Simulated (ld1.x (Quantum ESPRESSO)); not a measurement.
**Building the RRKJ potential for Pd (LDA (PZ), non-relativistic).**

ld1.x (Quantum ESPRESSO) 7.5 input, shortened:

```
&input
   title='Pd', zed=46., rel=0, dft='PZ', iswitch=3,
   config='[Kr] 4d10 5s0'
 /
 &inputp
   pseudotype=2, tm=.false., lloc=2,
   nlcc=.true., new_core_ps=.true., rcore=1.30
 /
3
5S  1  0   0.00   0.00  1.95  1.95  0.0
4P  2  1   6.00   0.00  1.35  1.35  0.0
4D  3  2  10.00   0.00  1.40  1.40  0.0
 &test
   configts(1)='4p6 4d10 5s0'
 /
```

All-electron outer shells of the reference configuration (LDA (PZ), non-relativistic, ld1.x):

| shell | level (eV) | outermost node (bohr) | outermost maximum (bohr) |
| --- | --- | --- | --- |
| 4p | -49.39 | 0.46 | 0.92 |
| 4d | -4.38 | 0.45 | 1.09 |
| 5s | -3.10 | 1.19 | 2.81 |

(1) Does this generation succeed?

Results:

(1) No. ld1.x (Quantum ESPRESSO) 7.5 stopped with "compute_chi: n is too large": the Bessel-function wave could not be built (negative determinant in compute_phi), and the routine for χ then failed on it.

Timing: the calculation behind this lasted 0.06 s of wall time on one thread (processor not recorded).
